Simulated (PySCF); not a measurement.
Excitation energy of Rn by level of theory

Rn [Rn] (1S) → Rn [Xe] 4f14 5d10 6s1 6p6 7s1 (3S), as a difference of total energies. Computed with PySCF 2.14 in aug-cc-pwCVDZ-PP with ECP60MDF (6s5p4d1f, 48 functions), with a scalar-relativistic core potential. Correlated levels: valence and next inner shell: nothing frozen outside the core potential. The calculations carry no spin-orbit coupling.

```json
{"method": "UHF", "excitation energy (eV)": "24.797"}
{"method": "MP2 (valence and next inner shell)", "excitation energy (eV)": "22.585"}
{"method": "SCS-MP2 (valence and next inner shell)", "excitation energy (eV)": "22.461"}
{"method": "CCSD (valence and next inner shell)", "excitation energy (eV)": "21.193"}
{"method": "CCSD(T) (valence and next inner shell)", "excitation energy (eV)": "19.486"}
```

Question: How much does correlation contribute at CCSD(T) (valence and next inner shell)?

Answer: 19.486 − (24.797) = -5.311 eV, measured against UHF.

The upper state lies above the first ionisation limit, where it may autoionise and the basis confines it. A Rydberg-like electron needs more diffuse functions than a valence basis has.

The promoted electron is Rydberg-like, and one or two diffuse shells describe it only roughly, which tends to raise the upper state.

The coupled-cluster amplitudes are large for the upper state (T1 above 0.03 or a double amplitude above 0.15), so a single reference is strained.
